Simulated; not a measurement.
Reactions of `[OH][Ti-]1([F])([F])[O]C=CC=[O+]1`.

Program: an electronic-structure code. Geometries: PBE0-D4/def2-TZVP. ΔE: electronic, gas phase. CBS: MP2 limit from def2 TZ/QZ plus the TZ coupled-cluster correction, frozen cores. This one scheme is used for every species. Double bonds are as drawn, so ΔE can hold a change between cis and trans. DFT in def2-TZVPP. For Br, Ga, Se, Ti outer-core shells are correlated without core-valence functions, which leaves a few kJ/mol of doubt a bond. Scalar relativity is left out up to krypton. One conformer a species, not always the lowest.

```tsv
reaction	CCSD/CBS(def2) (eV)	r2SCAN-D4 (eV)	MP2/CBS(def2) (eV)
`[OH][Ti-]1([F])([F])[O]C=CC=[O+]1` + NH₃ → `[NH2][Ti]([OH])([F])[F]` + `O=C/C=C\O`	1.05	1.03	0.96
`[OH][Ti-]1([F])([F])[O]C=CC=[O+]1` + `C[SeH]` → `C[Se][Ti]([OH])([F])[F]` + `O=C/C=C\O`	0.78	0.63	0.50
`[OH][Ti-]1([F])([F])[O]C=CC=[O+]1` + `C#[C][Ga]([Cl])[Cl]` → `C#[C][Ti]([OH])([F])[F]` + `[Cl][Ga-]1([Cl])[O]C=CC=[O+]1`	0.16	0.11	0.12
`[OH][Ti-]1([F])([F])[O]C=CC=[O+]1` + H–F → `[OH][Ti]([F])([F])[F]` + `O=C/C=C\O`	0.11	-0.10	0.05
`[OH][Ti-]1([F])([F])[O]C=CC=[O+]1` + `[F][Ga]([F])[Cl]` → `[OH][Ti]([F])([F])[F]` + `[F][Ga-]1([Cl])[O]C=CC=[O+]1`	-0.98	-1.06	-1.00
`[OH][Ti-]1([F])([F])[O]C=CC=[O+]1` + H₂O → `O=C/C=C\O` + `[OH][Ti]([OH])([F])[F]`	0.53	0.42	0.44
`[OH][Ti-]1([F])([F])[O]C=CC=[O+]1` + `[Cl][Ga]([Cl])[Br]` → `[OH][Ti]([F])([F])[Br]` + `[Cl][Ga-]1([Cl])[O]C=CC=[O+]1`	-0.21	-0.32	-0.36
`[OH][Ti-]1([F])([F])[O]C=CC=[O+]1` + H₂Se → `[OH][Ti]([F])([F])[SeH]` + `O=C/C=C\O`	0.79	0.65	0.54
`[OH][Ti-]1([F])([F])[O]C=CC=[O+]1` + `[CH3][Al]([CH3])[OH]` → `[CH3][Al-]1([CH3])[O]C=CC=[O+]1` + `[OH][Ti]([OH])([F])[F]`	-0.71	-0.77	-0.75
```

Q: Give the CCSD(T)/CBS values in the same order. (Estimate.)

A: The calculation gave: 1.05, 0.69, 0.17, 0.12, -0.96, 0.54, -0.24, 0.72, -0.68 eV.

Largest T1 diagnostic: 0.024, for `[NH2][Ti]([OH])([F])[F]`.

Wall times of runs on species here (2 to 17 atoms): PBE0-D4/def2-TZVPP single point (21 runs), 0.15 to 9.5 s each on 2 to 4 threads, plus one NVIDIA H100 GPU for 5 of the runs; PBE0-D4/def2-TZVP vibrational analysis (18 runs), 0.8 s to 4.7 min each on 2 to 4 threads, plus one NVIDIA H100 GPU for 4 of the runs. They ran on various AMD EPYC, Arm Neoverse and Intel Xeon processors (where recorded). Some hosts and some GPUs were shared with other jobs. The program was a development build.
